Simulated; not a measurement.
Reactions of `C[SiH]1CN1`.

Gas-phase electronic energies from the program, PBE0-D4/def2-TZVP geometries. CCSD(T)/CBS adds triple-zeta CCSD(T) − MP2 to the extrapolated MP2 energy (def2 sets, frozen cores). This one scheme is used for every species. Elements past krypton have def2 core potentials. For Hf, Se outer-core shells are correlated without core-valence functions, which leaves a few kJ/mol of doubt a bond. Scalar relativity is left out up to krypton. One conformer a species, not always the lowest.

Task: Order these by ΔE at CCSD(T)/CBS, lowest first. (An estimate is asked.)
A. `C[SiH]1CN1` + PH₃ → `P[SiH]1CN1` + CH₄
B. `C[SiH]1CN1` + `[OH][Hf]([Cl])([Cl])[Cl]` → `C[O][Hf]([Cl])([Cl])[Cl]` + `C1N[SiH2]1`
C. `C[SiH]1CN1` → `CN(C)[SiH]`
D. `C[SiH]1CN1` → `C=C[SiH2]N`
E. `C[SiH]1CN1` + HCl → `Cl[SiH]1CN1` + CH₄
F. `C[SiH]1CN1` + `CO[SiH2][SeH]` → `CO[SiH2][Se]C` + `C1N[SiH2]1`

Result: E (-1.07 eV), D (-0.82 eV), A (-0.28 eV), C (+0.30 eV), F (+0.48 eV), B (+0.91 eV).

Largest T1 diagnostic: 0.015, for `CN(C)[SiH]`.

Wall-clock times of runs on species here: PBE0-D4/def2-TZVP vibrational analysis (11 runs), 1.5 s to 5.3 min each. They ran on 2 to 4 threads of various Arm Neoverse and Intel Xeon processors (where recorded). Some shared hosts; development build.
